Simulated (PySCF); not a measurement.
Compound: CoCp(CS)2, C₇H₅CoS₂ (singlet state).
Bonds: Co1–C2, Co1–C3, Co1–C4, Co1–C5, Co1–C6, Co1–C12, Co1–C14, C2–C3, C2–C6, C3–C4, C4–C5, C5–C6, C12–S13, C14–S15. Hydrogens: H7 on C2; H8 on C3; H9 on C4; H10 on C5; H11 on C6.

The closed-shell ground state was solved at several levels (PySCF, density fitting, gas phase, non-relativistic). Isolated species at its PBE0-D3(BJ)/def2-SVP geometry, gas phase.

```tsv
level	basis functions	HOMO (eV)	LUMO (eV)	gap (eV)	dipole (D)
PBE/pcSseg-1 (pcSseg-2 on Co)	265	-5.11	-2.52	2.59	2.04
B3LYP/pcSseg-1 (pcSseg-2 on Co)	265	-5.75	-1.88	3.87	1.75
PBE0/pcSseg-1 (pcSseg-2 on Co)	265	-5.97	-1.74	4.23	1.77
```

Q: Estimate the row for B3LYP/def2-SVPD, a basis of 268 functions; the other rows only guide the guess.

A: HOMO -5.81 eV, LUMO -2.02 eV, gap 3.79 eV, dipole 1.79 D.

Q: Over all these levels, which gives the widest orbital gap and which the narrowest?

A: PBE0/pcSseg-1 (pcSseg-2 on Co) (global hybrid, 25 % exact exchange) has the widest, 4.23 eV, and PBE/pcSseg-1 (pcSseg-2 on Co) (GGA) the narrowest, 2.59 eV. The two share the basis. From the narrowest to the widest the HOMO moves by -0.86 eV and the LUMO by +0.78 eV.

Q: In the pcSseg-1 (pcSseg-2 on Co) basis, how does the gap go with the fixed share of exact exchange?

A: PBE (0 %) 2.59 eV; B3LYP (20 %) 3.87 eV; PBE0 (25 %) 4.23 eV. Each rise in the share widens the gap here.

Q: How far do the dipole and the HOMO energy spread over the levels?

A: The dipole runs from 1.75 to 2.04 D (mean 1.84 D) and the HOMO from -5.97 to -5.11 eV.

Wall-clock times with 15 atoms in the input: B3LYP/pcSseg-1 Co:pcSseg-2 NMR shielding, 50 s; TDDFT B3LYP/def2-SVPD, 57 s; PBE/pcSseg-1 Co:pcSseg-2 NMR shielding, 80 s; PBE0/pcSseg-1 Co:pcSseg-2 NMR shielding, 90 s. They ran on 2 threads of Intel Xeon 6975P-C. The times give a sense of scale, and aren't a controlled comparison. The hosts were shared, so the times are rough.
